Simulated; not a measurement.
Computed with an electronic-structure code on PBE0-D4/def2-TZVP structures; ΔE is electronic, products minus reactants. CCSD(T)/CBS is the MP2 limit (def2-TZVPP, def2-QZVPP) plus CCSD(T) − MP2 in def2-TZVPP, frozen cores. DFT in def2-TZVPP. B3LYP here is the variant with VWN-RPA as its local correlation; programs differ in this. def2 core potentials past Kr. For Ga, I outer-core shells are correlated without core-valence functions, which leaves a few kJ/mol of doubt a bond. Scalar relativity is left out up to krypton. One conformer a species, not always the lowest.

`F[CH2][GaH][I]` + `F[SiH2]C1CO1` → `[I][GaH][CH]1CO1` + `FC[SiH2]F`  (redistribution)

`F[CH2][GaH][I]`:

Z-matrix (Å, degrees):
```
C
Ga 1 1.984
F 1 1.387 2 111.7
H 1 1.095 2 110.1 3 -120.9
H 1 1.095 2 110.1 3 120.9
I 2 2.499 1 112.9 3 -179.9
H 2 1.557 1 129.5 3 0.2
```

`F[SiH2]C1CO1`:

Z-matrix (Å, degrees):
```
Si
C 1 1.863
F 1 1.602 2 109.7
H 1 1.482 2 108.4 3 118.7
H 1 1.482 2 111.0 3 -118.7
O 2 1.441 1 111.4 3 -167.5
C 2 1.468 1 120.0 3 -103.2
H 2 1.090 1 120.4 3 55.7
H 7 1.088 2 119.9 1 6.3
H 7 1.087 2 118.5 1 158.0
```

`[I][GaH][CH]1CO1`:

```xyz
9

I     2.003    0.673    2.208
Ga    1.269    1.015   -0.149
C    -0.464    0.185   -0.563
C    -0.889   -1.037    0.138
O    -1.438    0.208    0.487
H     2.222    1.818   -1.086
H    -0.898    0.342   -1.551
H    -1.568   -1.718   -0.371
H    -0.239   -1.485    0.886
```

`FC[SiH2]F`:

Cartesian coordinates in Å:
```
F -0.462 1.831 0.453
C -0.803 0.549 0.041
Si 0.706 -0.572 -0.024
F 1.665 -0.122 -1.221
H -1.288 0.619 -0.939
H -1.540 0.143 0.744
H 0.245 -1.958 -0.293
H 1.476 -0.491 1.239
```

Is it downhill or uphill in electronic energy at CCSD(T)/CBS, and by how much? (Estimate.)

Computed: Uphill: ΔE = +3.1 kJ/mol.

What do these levels give: PBE-D4, r2SCAN-D4, PBE0-D4, ωB97M-V, PBE, r2SCAN, B3LYP, HF/def2-TZVPP, SCS-MP2/def2-TZVPP, MP2/def2-QZVPP, HF/CBS(def2), CCSD/CBS(def2)? (An estimate is asked.)

The calculation gave: PBE-D4 4.1, r2SCAN-D4 4.3, PBE0-D4 4.0, ωB97M-V 4.5, PBE 6.0, r2SCAN 4.7, B3LYP 7.3, HF/def2-TZVPP 7.6, SCS-MP2/def2-TZVPP 2.6, MP2/def2-QZVPP 1.8, HF/CBS(def2) 7.9, CCSD/CBS(def2) 3.8 kJ/mol.

Largest T1 diagnostic among the species: 0.012.

In def2-TZVPP, CCSD(T) changes the Hartree–Fock value by −5.0 kJ/mol (the triples alone add −0.8 kJ/mol) and MP2 changes it by −6.2 kJ/mol. The D4 term adds −3.2 kJ/mol with B3LYP and −1.7 kJ/mol with PBE0; it sums over pairs of atoms, weighted by their polarisabilities, and B3LYP, whose exchange is more repulsive, gets the larger term.

Wall-clock times of runs on species here (7 to 10 atoms): PBE-D4/def2-TZVPP single point (4 runs), 2 to 3.4 s each; r2SCAN-D4/def2-TZVPP single point (4 runs), 3.7 to 7 s each; B97M-V/def2-TZVPP single point (3 runs), 7.5 to 13 s each; MP2/def2-QZVPP single point (4 runs), 14 to 28 s each; PBE0-D4/def2-TZVP relaxation (4 runs), 22 s to 1.8 min each; CCSD(T)/def2-TZVPP single point (4 runs), 78 s to 6.7 min each. They ran on 2 to 4 threads of Arm Neoverse N1 or Arm Neoverse V1. The hosts were shared, so the times are rough. The program was a development build.
